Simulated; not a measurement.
All-electron atom: Cm0.75+ in [Rn] 5f7 6d1 7s(up 1, down 0.25) (fractional occupations, a model configuration).

Method: scalar-relativistic Kohn-Sham, BLYP, spin-polarised, spherical densities, point nucleus; open shells are filled with parallel spins first (spin-orbit coupling, left out, can overturn this in heavy ions); computed with a radial shooting solver on a logarithmic mesh with Libxc functionals.

Energy parts (Ry):
part                        energy
total                  -62454.2091
kinetic                 75037.8742
electron-nucleus      -159504.1822
Hartree                 23035.1095
exchange-correlation    -1023.0106

Orbitals (lengths in bohr, moments of r in powers of bohr):
orbital  occ.  eigenvalue (Ry)      <r^2>
1s up       1        -9481.334  0.0002308
1s down     1        -9481.333  0.0002308
2s up       1        -1802.631   0.003430
2s down     1        -1802.628   0.003430
2p up       3        -1472.224   0.003148
2p down     3        -1472.221   0.003148
3s up       1        -461.7626    0.02199
3s down     1        -461.7016    0.02199
3p up       3        -371.0695    0.02404
3p down     3        -371.0052    0.02404
3d up       5        -297.9902    0.02010
3d down     5        -297.9392    0.02009
4s up       1        -120.9846     0.1006
4s down     1        -120.9438     0.1006
4p up       3        -91.43962     0.1190
4p down     3        -91.40561     0.1190
4d up       5        -63.65645     0.1291
4d down     5        -63.61865     0.1291
4f up       7        -34.86356     0.1251
4f down     7        -34.80404     0.1249
5s up       1        -27.88298     0.4204
5s down     1        -27.68847     0.4182
5p up       3        -18.58037     0.5392
5p down     3        -18.32938     0.5360
5d up       5         -9.30868     0.7366
5d down     5         -9.01073     0.7329
5f up       7         -0.92202      1.815
5f down     0         -0.62845      2.012
6s up       1         -4.54276      2.003
6s down     1         -4.26281      2.042
6p up       3         -2.30673      3.150
6p down     3         -2.09177      3.273
6d up       1         -0.48952      9.508
6d down     0         -0.38343      11.45
7s up       1         -0.64635      14.11
7s down  0.25         -0.56993      15.48

The highest occupied level is 6d up at -6.660 eV. The configuration is held as typed, so some empty levels lie below it. Spin moment in Bohr magnetons: 8.75. Summed over all electrons, <r^2> = 79.29 bohr^2, which gives a Langevin (diamagnetic) susceptibility term of -62.8 x 10^-6 cm^3/mol.

Timing: the calculation behind this needed 0.32 s of wall time on one thread (processor not recorded).
